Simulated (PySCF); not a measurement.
These are B3LYP-D3(BJ)/def2-TZVP in PySCF values and carry that method's errors. All species are isolated molecules in the gas phase. One relaxed conformer stands for a flexible species; it need not be the lowest. B3LYP has the VWN-RPA correlation part, as in Gaussian. Excitations are Tamm–Dancoff values on a coarser integration grid. The basis has no diffuse functions, so Rydberg states are missing or too high.

Reference species (SMILES): `B=BCO` (neutral, multiplicity 1).

```
Quantity               Result
-------------------  --------
LUMO                 -4.01 eV
S1 excitation (TDA)   0.08 eV
```

Changed species: `[H]/B=C/OB`.

**Question.** Predict the effect on the LUMO and S1 excitation (TDA).

**Answer.** the LUMO increases by 1.64 eV, to -2.37 eV; the S1 excitation (TDA) rises by 2.24 eV, to 2.32 eV.
